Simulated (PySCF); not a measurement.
Compound: C4H10GeS.
Structure used (PBE0-D3(BJ)/def2-SVP), in Å, numbered top down from 1:
```xyz
16
C4H10GeS angstrom
C      1.6137   -1.7172   -1.1175
S      1.6785   -0.2094   -2.1367
Ge     0.8463    1.2485   -0.6790
C     -0.9122    0.6978   -0.0841
C     -1.0553   -0.1774    1.1349
C     -1.4752    1.2545    1.1993
H      2.0492   -2.5261   -1.7196
H      0.5801   -1.9858   -0.8591
H      2.2076   -1.6102   -0.1977
H      0.8273    2.5962   -1.4195
H      1.7509    1.3251    0.5742
H     -1.6291    0.5219   -0.8930
H     -1.8322   -0.9469    1.1226
H     -0.1501   -0.4726    1.6754
H     -2.5443    1.4815    1.2262
H     -0.8628    1.9469    1.7863
```

Computed with PySCF at B3LYP/def2-SVPD, non-relativistic, on one gas-phase PBE0-D3(BJ)/def2-SVP geometry that isn't relaxed in the solvent. The solvent is an IEF-PCM continuum (Bondi radii, 1.10 Å for H, scaled by 1.2), and excitations are vertical TDDFT with non-equilibrium linear response and a frozen core. Specific hydrogen bonds and non-electrostatic terms are outside this model. Spin–orbit coupling is left out although an atom past zinc is present.

Gas-phase singlets (H = HOMO, L = LUMO):

```json
{"state": "S1", "E (eV)": "5.226", "λ (nm)": "237", "f": "0.009", "leading configurations": "H→L 95%"}
{"state": "S2", "E (eV)": "5.728", "λ (nm)": "216", "f": "0.010", "leading configurations": "H→L+1 67%, H→L+2 27%"}
{"state": "S3", "E (eV)": "5.906", "λ (nm)": "210", "f": "0.006", "leading configurations": "H→L+2 70%, H→L+1 28%"}
{"state": "S4", "E (eV)": "6.409", "λ (nm)": "193", "f": "0.013", "leading configurations": "H→L+3 84%, H→L+4 8%"}
{"state": "S5", "E (eV)": "6.582", "λ (nm)": "188", "f": "0.007", "leading configurations": "H→L+4 56%, H→L+5 19%, H→L+3 11%"}
```

Q: How does the list change in benzene (ε = 2.271)?

A: 
```csv
state,E (eV),λ (nm),f,leading configurations,change by rank (eV)
S1,5.279,235,0.015,H→L 95%,+0.053
S2,5.781,214,0.017,"H→L+1 57%, H→L+2 38%",+0.053
S3,5.977,207,0.009,"H→L+2 61%, H→L+1 37%",+0.071
S4,6.505,191,0.016,"H→L+3 80%, H→L+4 9%",+0.096
S5,6.698,185,0.018,"H→L+4 42%, H→L+5 27%, H→L+3 14%",+0.116
```

Q: The ground-state energy changes by -0.062 eV from gas to benzene. By how much does the total energy of gas-phase S3 change?

A: E(S3) = E(S0) + excitation energy, so it changes by -0.062 + 0.071 = +0.009 eV: it isn't lowered at all, while the ground state is. This is the vertical state, with the slow part of the continuum still set for S0.

Q: How do the frontier levels move from gas to benzene?

A: 
```tsv
orbital	gas (eV)	solvent (eV)	change (eV)
LUMO+2	0.44	0.45	+0.01
LUMO+1	0.23	0.32	+0.09
LUMO	-0.08	-0.04	+0.04
HOMO	-6.39	-6.43	-0.04
HOMO-1	-7.80	-7.76	+0.04
HOMO-2	-8.28	-8.17	+0.11
HOMO-3	-8.82	-8.74	+0.08
```

The HOMO–LUMO gap goes from 6.31 to 6.39 eV.

Run times: of two timed runs behind this (TDDFT B3LYP/def2-SVPD; inputs of 16 atoms), the shorter needed 73 s of wall time and the longer 3 min, on one thread of Arm Neoverse N1. The hosts were shared with other jobs, which can slow a run.
